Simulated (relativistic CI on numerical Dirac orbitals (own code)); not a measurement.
Computed by Dirac-Coulomb-Breit CI, separate exchange-only KLI orbitals for each configuration, QED by a radiative potential, unscaled Slater integrals (own radial code, finite nucleus).

The strongest absorption lines from the ground level of an ion, among the configurations computed and to levels below about 554 eV (vacuum wavelength in nm, gf): 2.4336 (2.4), 2.4382 (2), 2.4488 (5), 2.4596 (4.5), 2.4604 (2.9), 2.4866 (1.6), 2.4979 (7.1), 3.0515 (0.85).

**Question.** Which ion is it?
A. Mc LXXIV
B. Db LXIV
C. Ds LXIX
D. Db LXII

**Answer.** B. Db LXIV has 42 electrons and the ground level 4s²4p⁶4d⁶ ³F4; the strongest line goes to 4s²4p⁶4d⁵4f ³G°5. The pattern of lines fixes the number of electrons, and along that sequence the line energies rise steadily with the charge (about as its square where n changes within one kind of shell, about linearly where n is kept but much faster in heavy ions where fine structure, which grows about as Z⁴, sets the gap, and irregularly where shells cross), which fixes Z. Configurations outside the model, such as inner-shell arrays, can give stronger lines. At this charge energies of transitions that change n are usually good to better than 1 %, and those within a shell (Δn = 0) to a few per cent.

LS names give the leading component of a level, which can be under half, so a name can repeat, a term be missing and a line seem to break the LS rules.

Timing: the run behind this took 1.3 s on one thread (processor not recorded).
